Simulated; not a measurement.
Reaction (redistribution): `C[SiH2][SiH](C)F` + `CN[SiH](O)O` → `C[SiH](F)N[SiH](O)O` + `C[SiH2]C`

Isolated molecules relaxed with PBE0-D4/def2-TZVP; ΔE leaves out vibrations. CCSD(T)/CBS adds triple-zeta CCSD(T) − MP2 to the extrapolated MP2 energy (def2 sets, frozen cores). DFT in def2-TZVPP. One conformer a species, not always the lowest.

`C[SiH2][SiH](C)F`:

Z-matrix (Å, degrees):
```
C
Si 1 1.876
H 1 1.092 2 110.9
H 1 1.092 2 110.5 3 120.1
H 1 1.092 2 110.7 3 -120.2
Si 2 2.346 1 112.0 3 -179.5
H 2 1.493 1 110.4 3 60.5
H 2 1.492 1 110.4 3 -57.7
F 6 1.614 2 108.2 1 55.5
C 6 1.861 2 113.4 1 176.0
H 6 1.492 2 110.5 1 -60.4
H 10 1.093 6 110.8 2 -178.1
H 10 1.092 6 111.3 2 -57.3
H 10 1.094 6 110.0 2 62.4
```

`CN[SiH](O)O`:

```xyz
12

C     1.403   -0.980   -0.025
N     0.840    0.324   -0.305
Si   -0.750    0.803    0.042
O    -1.877   -0.093   -0.760
O    -1.139    0.566    1.617
H     1.978   -1.003    0.908
H     0.599   -1.712    0.070
H     2.054   -1.316   -0.838
H     1.523    1.049   -0.458
H    -0.817    2.237   -0.331
H    -1.777   -0.152   -1.711
H    -2.037    0.277    1.790
```

`C[SiH](F)N[SiH](O)O`:

Cartesian coordinates in Å:
```
C -0.143 -2.046 -1.631
Si -0.429 -0.324 -1.018
F -1.950 -0.202 -0.488
N 0.617 0.041 0.287
Si 0.647 1.508 1.197
O -0.742 2.296 0.843
O 0.887 1.165 2.780
H -0.860 -2.296 -2.417
H 0.862 -2.146 -2.049
H -0.256 -2.777 -0.826
H -0.341 0.693 -2.090
H 1.239 -0.695 0.592
H 1.746 2.426 0.861
H -1.548 1.783 0.744
H 0.270 0.574 3.214
```

`C[SiH2]C`:

Cartesian coordinates in Å:
```
C 0.490 -1.305 -0.747
Si -0.662 0.096 -0.283
C 0.108 1.218 1.002
H 0.034 -1.955 -1.497
H 0.732 -1.916 0.126
H 1.426 -0.919 -1.159
H -1.938 -0.465 0.247
H -0.996 0.889 -1.500
H 0.342 0.663 1.914
H -0.570 2.032 1.268
H 1.035 1.660 0.629
```

| species | r2SCAN-D4 energy (Eh) |
| --- | --- |
| `C[SiH2][SiH](C)F` | -760.49073 |
| `CN[SiH](O)O` | -537.10845 |
| `C[SiH](F)N[SiH](O)O` | -927.17076 |
| `C[SiH2]C` | -370.49456 |

Question: Work out ΔE.

Answer: ΔE = (-927.17076) + (-370.49456) − (-760.49073) − (-537.10845) = -0.06614 Eh = -173.7 kJ/mol. CCSD(T)/CBS gives -175.8 kJ/mol.

Largest T1 diagnostic among the species: 0.011.

The D4 term adds −3.3 kJ/mol with B3LYP and −1.6 kJ/mol with PBE0; it sums over pairs of atoms, weighted by their polarisabilities, and B3LYP, whose exchange is more repulsive, gets the larger term. From PBE to PBE0 (25 % exact exchange), in def2-TZVPP and without D4, ΔE moves by −8.0 kJ/mol.

B3LYP here is the variant with VWN-RPA as its local correlation; programs differ in this.

Wall times of runs on species here (11 to 15 atoms): PBE0-D4/def2-TZVPP single point (4 runs), 1.9 to 3 s each on 2 to 4 threads, plus one NVIDIA H100 GPU for one of the runs; r2SCAN-D4/def2-TZVPP single point (4 runs), 2.5 to 4.9 s each on 2 to 4 threads, plus one NVIDIA H100 GPU for one of the runs; PBE0-D4/def2-TZVP relaxation (4 runs), 10 to 46 s each on 2 to 4 threads, plus one NVIDIA H100 GPU for one of the runs; PBE0-D4/def2-TZVP vibrational analysis (2 runs), 87 s to 1.8 min each on 2 to 4 threads; CCSD(T)/def2-TZVPP single point (4 runs), 11 s to 4.3 min each on 2 to 4 threads, plus one NVIDIA H100 GPU for one of the runs. They ran on various AMD EPYC and Arm Neoverse processors (where recorded). Some hosts and some GPUs were shared, and the program was a development build.
